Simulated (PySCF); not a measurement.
**NMR parameters of Ga(H2O)Me3**

Ga(H2O)Me3, C3H11GaO, point group C1.

Geometry (Å), atoms numbered from 1 in this order:
```xyz
16

Ga   -0.0744   -0.0190   -0.2402
O    -0.0676    0.0061    1.9790
H     0.2853    0.8537    2.2781
H     0.5481   -0.6589    2.3121
C     1.9073   -0.0193   -0.4546
H     2.1597   -0.0825   -1.5270
H     2.3875   -0.8873    0.0282
H     2.3865    0.8966   -0.0713
C    -1.0463    1.6968   -0.4677
H    -1.2524    1.8702   -1.5372
H    -0.4689    2.5654   -0.1103
H    -2.0188    1.6893    0.0501
C    -1.0454   -1.7286   -0.4925
H    -2.0331   -1.7113   -0.0052
H    -0.4864   -2.5969   -0.1079
H    -1.2155   -1.9081   -1.5674
```

GIAO calculations in PySCF 2.14.0 with density-fitted response routines on the PBE0-D3(BJ)/def2-SVP structure: isolated species, non-relativistic, equivalent atoms averaged; basis pcSseg-1 (pcSseg-2 on Ga).

Problem. Give the isotropic shieldings (ppm) with B3LYP, PBE, PBE0.

Solution. 
```csv
atoms,environment,B3LYP,PBE,PBE0
Ga1,"Ga bonded to 3 C, O",1205,1154,1242
O2,"oxygen bonded to Ga, 2 H",295.7,293.3,299.4
C5/C9/C13,"carbon bonded to Ga, 3 H",184.8,184.9,190.5
H3/H4,hydrogen on an oxygen bonded to Ga,29.65,29.76,29.57
H6/H7/H8/H10/H11/H12/H14/H15/H16,hydrogen on a carbon bonded to Ga,31.70,31.48,31.60
HOMO–LUMO gap (eV),–,6.22,4.70,6.86
```

Problem. And the chemical shifts, against references computed in the same way?

Solution. 
```
                           atoms       nucleus, reference  B3LYP    PBE   PBE0
                             Ga1  $^{71}$Ga, [Ga(H2O)6]3+    594    593    575
                              O2            $^{17}$O, H2O   38.4   41.4   35.1
                       C5/C9/C13            $^{13}$C, TMS   -5.6   -4.9   -6.1
                           H3/H4             $^{1}$H, TMS   1.73   1.43   1.70
H6/H7/H8/H10/H11/H12/H14/H15/H16             $^{1}$H, TMS  -0.31  -0.28  -0.33
```

Problem. Which part of the shielding of Ga1 depends on the functional?

Solution. Diamagnetic: B3LYP 2644, PBE 2644, PBE0 2644 ppm; paramagnetic: B3LYP -1439, PBE -1490, PBE0 -1403 ppm. The diamagnetic part, set mainly by inner electrons, hardly moves; the paramagnetic part goes with low-lying magnetically allowed excitations and carries the spread.

Problem. What couplings does PBE/pcJ-1 (pcSseg-1 on Ga) (without the spin–dipole term) give?

Solution. $^{1}J$(C5,H6) = 116.7, $^{1}J$(O2,H3) = -69.2, $^{2}J$(H6,H7) = -11.9, $^{2}J$(C5,C9) = 8.0, $^{2}J$(H3,H4) = -6.3, $^{2}J$(O2,C5) = -2.0 Hz (averaged over equivalent pairs; isotopes $^{13}$C, $^{1}$H, $^{17}$O).

Relativistic effects, spin–orbit coupling among them, are left out; they matter for Ga and for the light atoms bonded to it. Experimental scales use liquid or dissolved standards, which lie at an offset from isolated H2O (liquid H2O: subtract about 36 ppm).

Wall time of the runs with 16 atoms in the input: B3LYP/pcSseg-1 Ga:pcSseg-2 NMR shielding, 22 s; PBE0/pcSseg-1 Ga:pcSseg-2 NMR shielding, 33 s; PBE/pcSseg-1 Ga:pcSseg-2 NMR shielding, 34 s; PBE/pcJ-1 Ga:pcSseg-1 indirect spin-spin coupling, 36 s. They ran on one thread of Intel Xeon Platinum 8375C. This isn't a like-for-like benchmark. The hosts were shared with other jobs.
